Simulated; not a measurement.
Question: The mean radii <r> (bohr) of the occupied orbitals of an atom or ion are listed with their occupations. All-electron calculation, non-relativistic Kohn-Sham, LDA (Slater exchange, Perdew-Wang correlation), spin-unpolarised, spherical densities, point nucleus. Program: a radial shooting solver on a logarithmic mesh with Libxc functionals.

| orbital | occ. | <r> |
|---|---|---|
| 1s | 2 | 0.01453 |
| 2s | 2 | 0.06054 |
| 2p | 6 | 0.05097 |
| 3s | 2 | 0.1493 |
| 3p | 6 | 0.1411 |
| 3d | 10 | 0.1217 |
| 4s | 2 | 0.3120 |
| 4p | 6 | 0.3094 |
| 4d | 10 | 0.3016 |
| 4f | 14 | 0.2813 |
| 5s | 2 | 0.6222 |
| 5p | 6 | 0.6412 |
| 5d | 10 | 0.6904 |
| 6s | 2 | 1.351 |
| 5f | 13 | 0.8575 |
| 6p | 6 | 1.475 |

Name the element and its charge.

Answer: Z = 104, rutherfordium, charge +5: Rf5+ in [Rn] 5f13. The 1s radius gives Z: for a bare nucleus <r> = 1.5/Z, 0.01442 bohr for Z = 104, and screening makes it slightly larger (0.01453 here). The occupations add up to 99, and the charge is Z minus that.

Cost: the run behind this needed 0.18 s of wall time on one thread (processor not recorded).
